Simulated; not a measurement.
Species: neutral einsteinium. Configuration: [Rn] 5f11 7s1 6f1 (not the ground configuration). All-electron calculation, scalar-relativistic Kohn-Sham, PBE, spin-polarised, spherical densities, finite nucleus; open shells are filled with parallel spins first (spin-orbit coupling, left out, can overturn this in heavy ions); Fermi nuclear charge, rms radius 5.85 fm (estimated from 0.836 A^(1/3) + 0.57 fm). Program: a radial shooting solver on a logarithmic mesh with Libxc functionals.

Unscreened Slater integrals over Kohn-Sham orbitals (eV). They are taken over the spin-up orbitals.

| integral | value |
|---|---|
| F0(6f,6f) | 1.5106 |
| F2(6f,6f) | 0.88832 |
| F4(6f,6f) | 0.60973 |
| F6(6f,6f) | 0.45794 |
| F0(6f,7s) | 1.8400 |
| G3(6f,7s) | 0.017506 |
| F0(6f,5f) | 1.8427 |
| F2(6f,5f) | 0.021844 |
| F4(6f,5f) | 0.0019608 |
| F6(6f,5f) | 0.00084697 |
| G0(6f,5f) | 0.0013264 |
| G2(6f,5f) | 0.0011790 |
| G4(6f,5f) | 0.00084119 |
| G6(6f,5f) | 0.00063423 |
| F0(6f,6p) | 1.8422 |
| F2(6f,6p) | 0.038450 |
| G2(6f,6p) | 0.00050974 |
| G4(6f,6p) | 0.00043912 |
| F0(7s,7s) | 6.9746 |
| F0(7s,5f) | 8.8356 |
| G3(7s,5f) | 0.49444 |
| F0(7s,6p) | 8.5577 |
| G1(7s,6p) | 0.90291 |
| F0(5f,5f) | 21.818 |
| F2(5f,5f) | 10.659 |
| F4(5f,5f) | 6.9141 |
| F6(5f,5f) | 5.0620 |
| F0(5f,6p) | 17.097 |
| F2(5f,6p) | 7.4003 |
| G2(5f,6p) | 4.8581 |
| G4(5f,6p) | 3.5560 |
| F0(6p,6p) | 15.083 |
| F2(6p,6p) | 8.2011 |

Derived for the open shells (J is the average intra-shell exchange parameter used in DFT+U). 5f: F4/F2 = 0.649, F6/F2 = 0.475, J = (286 F2 + 195 F4 + 250 F6)/6435 = 0.8799 eV. 6f: F4/F2 = 0.686, F6/F2 = 0.516, J = (286 F2 + 195 F4 + 250 F6)/6435 = 0.07575 eV.

Time and hardware: the run behind this took 0.46 s (wall time) on one thread (processor not recorded).
